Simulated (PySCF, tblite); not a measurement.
Isomers of C4H7FNSi (doublet state). Calculated harmonic vibrations of the isolated species, GFN2-xTB (tblite), most abundant isotopes, no scaling. Errors from tens to a few hundred cm⁻¹ against measured bands are possible. Modes of hydrogen on silicon can be 10 to 20 % off. One conformer each. Open shells enter through the occupations alone, without spin polarisation, and single modes of such species can be off by tens of per cent.

Electronic energies: B3LYP/pcH-1 single points on the GFN2-xTB geometries (PySCF, gas phase).

```tsv
SMILES	electronic energy, lowest = 0 (kJ/mol)
N[Si@@H]1C=C[C](F)C1	91.2
N[Si@H]1[CH]CC(F)=C1	137.6
C[Si](F)CCC#N	0.0
N[Si@@H]1C=C(F)[CH]C1	92.6
[CH2][Si@H](F)CCC#N	44.9
N[Si@@H]1[CH][C@H](F)C=C1	161.8
```

Q: How do GFN2-xTB zero-point energies change the relative energies?

A: 
| SMILES | ZPE (kJ/mol) | of it from modes above 1550 cm⁻¹ | electronic (kJ/mol) | with ZPE, lowest = 0 (kJ/mol) | lowest mode (cm⁻¹) | rings |
| --- | --- | --- | --- | --- | --- | --- |
| C[Si](F)CCC#N | 269.4 | 139.9 | 0.0 | 0.0 | 46 | 0 |
| [CH2][Si@H](F)CCC#N | 255.7 | 136.2 | 44.9 | 31.2 | 35 | 0 |
| N[Si@@H]1C=C[C](F)C1 | 261.8 | 127.8 | 91.2 | 83.5 | 65 | 1 |
| N[Si@@H]1C=C(F)[CH]C1 | 260.6 | 127.8 | 92.6 | 83.8 | 72 | 1 |
| N[Si@H]1[CH]CC(F)=C1 | 259.5 | 136.6 | 137.6 | 127.8 | 98 | 1 |
| N[Si@@H]1[CH][C@H](F)C=C1 | 259.1 | 137.1 | 161.8 | 151.5 | 69 | 1 |

The zero-point energies span 13.7 kJ/mol, from `[CH2][Si@H](F)CCC#N` to `C[Si](F)CCC#N`. The order is unchanged.

Q: And how do the electronic energies of GFN2-xTB itself compare?

A: `C[Si](F)CCC#N` 0.0; `[CH2][Si@H](F)CCC#N` 44.8; `N[Si@@H]1C=C[C](F)C1` 34.1; `N[Si@@H]1C=C(F)[CH]C1` 39.0; `N[Si@H]1[CH]CC(F)=C1` 101.5; `N[Si@@H]1[CH][C@H](F)C=C1` 129.7 kJ/mol, lowest = 0. Against the energies above, taken from the same isomer `C[Si](F)CCC#N`, the largest difference is 57.1 kJ/mol.

Q: What do entropy and thermal enthalpy add at 298.15 K and 1 bar (rigid rotor, harmonic oscillator, one conformer each)?

A: 
```csv
SMILES,point group,symmetry number,S (J/(mol K)),H − H(0) (kJ/mol),ZPE + H − H(0) − TS (kJ/mol)
C[Si](F)CCC#N,C1,1,413.6,27.33,173.4
[CH2][Si@H](F)CCC#N,C1,1,406.7,27.45,161.9
N[Si@@H]1C=C[C](F)C1,C1,1,373.2,24.13,174.6
N[Si@@H]1C=C(F)[CH]C1,C1,1,373.3,24.22,173.5
N[Si@H]1[CH]CC(F)=C1,C1,1,373.9,24.51,172.5
N[Si@@H]1[CH][C@H](F)C=C1,C1,1,375.1,24.41,171.6
```

S holds R ln(2S + 1) for the spin.

Wall time of the runs with 14 atoms in the input: PySCF (6 runs), 33 to 73 s each. They ran on one thread of various AMD EPYC, Arm Neoverse and Intel Xeon processors. The times give a sense of scale. The hosts were shared, so the times are rough.
